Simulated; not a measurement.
Reactions of dimethylcadmium, C2H6Cd.

Calculated with an electronic-structure code (gas phase, PBE0-D4/def2-TZVP geometries, no zero-point term in ΔE). CCSD(T)/CBS adds triple-zeta CCSD(T) − MP2 to the extrapolated MP2 energy (def2 sets, frozen cores). DFT in def2-TZVPP. def2 core potentials past Kr. For Cd, Ga outer-core shells are correlated without core-valence functions, which leaves a few kJ/mol of doubt a bond. Scalar relativity is left out up to krypton. One conformer a species, not always the lowest. Close contacts that the SMILES don't draw, and that count in the energies: S···Al 2.50 Å in `[CH3][AlH][CH2]S`.

```csv
reaction,CCSD(T)/CBS(def2) (kJ/mol)
`[CH3][Cd][CH3]` + `[NH2][Ga]([NH2])[SH]` → `[CH3][Cd][SH]` + `[CH3][Ga]([NH2])[NH2]`,-29
`[CH3][Cd][CH3]` + `[F][AlH][CH2]S` → `[CH3][Cd][F]` + `[CH3][AlH][CH2]S`,?
`[CH3][Cd][CH3]` + `O[SiH](O)S` → `[CH3][Cd][OH]` + `C[SiH](O)S`,59
`[CH3][Cd][CH3]` + `[AlH2][NH]CS` → `[CH3][Cd][SH]` + `CC[NH][AlH2]`,-127
```

Problem. Fill in the missing values. (Best estimate.)

Solution. The calculation gave: `[CH3][Cd][CH3]` + `[F][AlH][CH2]S` → `[CH3][Cd][F]` + `[CH3][AlH][CH2]S`: +90.2 kJ/mol.

Largest T1 diagnostic: 0.014, for `[CH3][Cd][F]`.

Wall times of runs on species here (6 to 12 atoms): PBE0-D4/def2-TZVPP single point (12 runs), 1.2 to 5 s each; PBE0-D4/def2-TZVP vibrational analysis (12 runs), 28 s to 3.7 min each. They ran on 2 to 4 threads of various AMD EPYC and Arm Neoverse processors (where recorded). Some hosts were shared, and the program was a development build.
